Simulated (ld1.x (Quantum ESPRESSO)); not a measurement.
## Ra (Z = 88): one change to a TM potential, before and after

```
Element                 : Ra
Generator               : ld1.x (Quantum ESPRESSO) 7.5
Type                    : norm-conserving Troullier–Martins (Kleinman–Bylander form)
Functional              : PBE
Relativity              : scalar-relativistic
Frozen core             : [Xe] 4f14 5d10 6s2
Valence charge          : 8
Reference configuration : 6p6 6d0 7s1 7p1
Partial waves           : 7s (bound): rc 4.20 bohr; 6p (bound): rc 3.45 bohr; 6d (bound, empty): rc 3.50 bohr
Local potential         : the d channel
Core correction         : none
```

Occupied shells without a wave of their own: 7p. They enter only through the test configuration that unscreens the potential.

Change: core correction a·sin(br)/r model core inside 3.04 bohr (7p counted twice).

Cutoffs: the cutoffs (Ry, on a coarse ladder) from which the occupation-weighted sum of valence levels, in a spherical-Bessel basis at the reference potential, stays within 10 and 1 mRy of its value at 400 Ry; they do not see the model core or the augmentation charge, which bear on the density cutoff. Errors are all-electron minus pseudo energies relative to the spin-unpolarised reference configuration.

**Question.** How do hardness, ghosts and transferability respond?

**Answer.** The potential gets neither clearly harder nor softer (8 Ry and 15 Ry → 8 Ry and 15 Ry); both files keep a bound ghost (s); the number of tests that count goes from 6 to 7; of the 6 tests that both files solve, the error grows in 6 and shrinks in 0 by more than 15 % and 0.3 meV (median size 45.4 → 89.9 meV). In the changed file ld1.x takes every shell without a wave as core, so the model core holds the 7p electrons as well and exchange and correlation see them twice. This cancels in the reference configuration, but the file is broken for other ones, and its errors say nothing about a proper core correction. A model core, the more so a compact one, raises the density cutoff, which this test does not measure.

```tsv
quantity	base	changed
cutoff, loose	8 Ry	8 Ry
cutoff, tight	15 Ry	15 Ry
bound ghosts	s	s
tests counted (converged, no solver errors)	6 of 7	7 of 7
error for 6p6 6d0 7s2 7p0, meV [ΔE -2.34 eV]	-39	-64
error for 6p6 6d0 7s0 7p0, meV [ΔE 13.25 eV]	-90	-423
error for 6p6 6d1 7s0 7p0, meV [ΔE 4.74 eV]	-67	-250
error for 6p6 6d1 7s1 7p0, meV [ΔE -0.36 eV]	-38	-63
error for 6p6 6d0 7s1.5 7p0, meV [ΔE -0.17 eV]	-52	-116
error for 6p6 6d0 7s0 7p1, meV [ΔE 6.16 eV]	+6.6	-37
s: phases at 4.56 bohr within 0.05 rad from the reference energy up to (Ry; the scan ends near 5)	1.3	1.3
p: phases at 4.56 bohr within 0.05 rad from the reference energy up to (Ry; the scan ends near 5)	-0.1	-0.1
d: phases at 4.56 bohr within 0.05 rad from the reference energy up to (Ry; the scan ends near 5)	0.9	0.9
```

Base: Tests not counted: 6p6 6d0 7s1 7p0 (solver errors, printed error -2.4 eV). ld1.x printed “convergence not achieved” for 1 of the counted tests; its residual had stalled under 1e-8, short of the target of 1e-14. A true bound ghost makes a file unfit for plane-wave use even where its test errors are small: the radial tests pick states by their node count and pass the ghost by. Where a test does run into it, the solver fails or the error is huge.

Run times: of two timed runs behind this, the shorter needed 3.4 s of wall time and the longer 4.2 s, on one thread (processor not recorded).
